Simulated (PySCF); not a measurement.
Here is a job for PySCF.
```python
from pyscf import gto, scf, dft, tdscf

mol = gto.Mole()
mol.atom = '''
    C    -0.585486   -1.343068   -0.017733
    C     0.727332   -1.115020   -0.208181
    Si    1.003753    0.746869   -0.098263
    C    -0.832177    1.037007    0.218445
    C    -1.439926   -0.163993    0.216012
    H    -1.028383   -2.326814   -0.028481
    H     1.446613   -1.896600   -0.387501
    H     2.162379    1.608975   -0.211687
    H    -1.352792    1.966410    0.378317
    H    -2.498823   -0.297697    0.373779
'''
mol.basis = '6-31g'
mol.charge = 1
mol.spin = 0
mol.verbose = 4
mol.build()

mf = dft.RKS(mol)
mf.xc = 'pbe0'
mf.kernel()
td = mf.TDDFT()
td.nstates = 10
td.kernel()
td.analyze()
```

**Question.** What lowest excitation energy found does PBE0/6-31G, TDDFT run with PySCF give?

**Answer.** 1.41 eV

**Question.** Estimate the HOMO-LUMO gap that PBE0/6-31G, TDDFT returns for this input.

**Answer.** 2.79 eV

**Question.** What is the computed number of basis functions (PBE0/6-31G, TDDFT)?

**Answer.** 59

**Question.** Estimate the nuclear repulsion energy that PBE0/6-31G, TDDFT returns for this input.

**Answer.** 190.8981 Eh

**Question.** What is the computed HOMO energy (PBE0/6-31G, TDDFT)?

**Answer.** -12.22 eV

**Question.** Roughly what does it cost on one core?

**Answer.** around 90 core-seconds (rough).
